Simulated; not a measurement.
The numbers below are computed, except where a source is named.
U II, 91 electrons, occupied as [Rn] 5f3 7s2 (the NIST ground configuration).

Code: a radial shooting solver on a logarithmic mesh with Libxc functionals. Model: scalar-relativistic Kohn-Sham, PBE, spin-unpolarised, spherical densities, finite nucleus; Fermi nuclear charge, rms radius 5.8571 fm.

Energy parts (hartree):
part                       energy
total                 -27961.1959
kinetic                32836.7017
electron-nucleus      -70712.1263
Hartree                10385.6253
exchange-correlation    -471.3965

Orbitals (lengths in bohr, moments of r in powers of bohr; r(max) is where P^2 peaks):
orbital  occ.  eigenvalue (hartree)    r(max)      <r>   <1/r>      <r^2>
1s          2             -4260.241  0.008131  0.01366   122.5  0.0002620
2s          2             -796.8938   0.04832  0.05733   28.89   0.003913
2p          6             -662.6285   0.04127  0.05340   24.15   0.003496
3s          2             -201.4234    0.1367   0.1479   10.65    0.02506
3p          6             -164.1244    0.1395   0.1521   9.319    0.02685
3d         10             -131.6357    0.1140   0.1383   8.647    0.02236
4s          2             -51.52969    0.3045   0.3203   4.649     0.1157
4p          6             -39.33702    0.3254   0.3449   4.093     0.1350
4d         10             -27.02405    0.3285   0.3580   3.697     0.1474
4f         14             -13.97296    0.2855   0.3546   3.353     0.1472
5s          2             -11.65511    0.6334   0.6674   2.095     0.4977
5p          6              -7.88760    0.7037   0.7513   1.808     0.6333
5d         10              -3.91033    0.7963   0.8833   1.497     0.8860
5f          3              -0.39275     1.060    1.458  0.9211      2.635
6s          2              -2.02878     1.350    1.470  0.8955      2.412
6p          6              -1.12311     1.610    1.806  0.7142      3.667
7s          2              -0.36408     3.300    3.693  0.3393      15.23

The highest occupied level is 7s at -9.907 eV. Summed over all electrons, <r^2> = 83.89 bohr^2, which gives a Langevin (diamagnetic) susceptibility term of -66.4 x 10^-6 cm^3/mol. The electron density at the nucleus is 6.766e+06 e/bohr^3 (large components only).

Time and hardware: the run behind this took 0.24 s (wall time) on one thread of Arm Neoverse N1. The host was shared with other jobs.
